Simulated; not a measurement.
Initial-state core-level shifts of the bohrium ion Bh3+ when its valence configuration changes from [Rn] 5f14 6d4. All-electron calculation, scalar-relativistic Kohn-Sham, LDA (Slater exchange, Perdew-Wang correlation), spin-polarised, spherical densities, point nucleus; open shells are filled with parallel spins first (spin-orbit coupling, left out, can overturn this in heavy ions). Program: a radial shooting solver on a logarithmic mesh with Libxc functionals. Shifts are changes of the shell-averaged eigenvalues in eV (positive: less bound).

| valence | 1s | 2p | 4f | 6p |
|---|---|---|---|---|
| 5f13 6d5 | -7.541 | -7.920 | -8.388 | -3.041 |
| 5f13.5 6d4 7s0.5 | -4.867 | -5.113 | -5.311 | -2.544 |
| 5f12 6d4 7p2 | -23.951 | -24.935 | -25.732 | -13.826 |
| 5f13 6d4 7p1 | -11.806 | -12.277 | -12.680 | -6.934 |
| 5f13 6d4 7s1 | -9.832 | -10.333 | -10.728 | -5.097 |
| 5f13.5 6d4.5 | -3.754 | -3.940 | -4.172 | -1.535 |
| 5f12 6d4 7s2 | -20.194 | -21.227 | -22.005 | -10.389 |
| 5f11 6d5 7s2 | -28.205 | -29.674 | -30.933 | -13.360 |
| 5f14 6d3 7p1 | -4.171 | -4.260 | -4.199 | -3.833 |

Time and hardware: 10 timed runs behind this needed 0.37 to 0.4 s of wall time each (median 0.39 s), on one thread of Arm Neoverse V2. The hosts were shared with other jobs.
